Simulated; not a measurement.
The numbers below are computed, except where a source is named.
All-electron atom: U V in [Rn] 5f2.

Level of theory: Dirac Kohn-Sham, PBE, spin-unpolarised, spherical densities, finite nucleus; open shells fill j = l - 1/2 first; Fermi nuclear charge, rms radius 5.8571 fm (a radial shooting solver on a logarithmic mesh with Libxc functionals).

Energy parts (hartree):
total: -28062.3524
kinetic: 34313.8128
electron-nucleus: -72245.3654
Hartree: 10346.3792
exchange-correlation: -477.1790

Orbitals (lengths in bohr, moments of r in powers of bohr):
orbital  occ.  eigenvalue (hartree)   <1/r>      <r>  small-component weight
1s1/2       2             -4251.296   122.4  0.01366                1.27e-01
2s1/2       2             -795.1982   30.96  0.05656                3.00e-02
2p1/2       2             -767.6649   30.95  0.04577                3.02e-02
2p3/2       4             -627.0392   22.79  0.05599                2.55e-02
3s1/2       2             -201.7979   11.27   0.1472                1.03e-02
3p1/2       2             -189.0911   11.19   0.1382                1.03e-02
3p3/2       4             -156.6928   9.030   0.1566                8.89e-03
3d3/2       4             -136.2583   8.933   0.1351                8.79e-03
3d5/2       6             -129.6826   8.498   0.1405                8.44e-03
4s1/2       2             -52.46481   4.831   0.3201                3.73e-03
4p1/2       2             -46.70319   4.724   0.3183                3.64e-03
4p3/2       4             -38.25668   3.983   0.3548                3.11e-03
4d3/2       4             -28.99722   3.803   0.3516                2.90e-03
4d5/2       6             -27.44303   3.650   0.3626                2.77e-03
4f5/2       6             -15.27868   3.383   0.3520                2.43e-03
4f7/2       8             -14.87377   3.325   0.3574                2.38e-03
5s1/2       2             -12.73915   2.143   0.6678                1.20e-03
5p1/2       2             -10.49686   2.032   0.6945                1.11e-03
5p3/2       4              -8.49675   1.759   0.7729                9.26e-04
5d3/2       4              -5.19240   1.539   0.8650                7.36e-04
5d5/2       6              -4.89400   1.482   0.8926                6.97e-04
5f5/2       2              -1.46886  0.9926    1.318                3.36e-04
5f7/2       0              -1.43313  0.9721    1.344                3.24e-04
6s1/2       2              -3.07415  0.9216    1.447                3.05e-04
6p1/2       2              -2.40163  0.8277    1.593                2.51e-04
6p3/2       4              -2.03915  0.7230    1.786                2.02e-04

The highest occupied level is 5f5/2 at -39.970 eV. Summed over all electrons, <r^2> = 47.32 bohr^2, which gives a Langevin (diamagnetic) susceptibility term of -37.5 x 10^-6 cm^3/mol.

Run time: the run behind this took 0.18 s of wall time on one thread (processor not recorded).
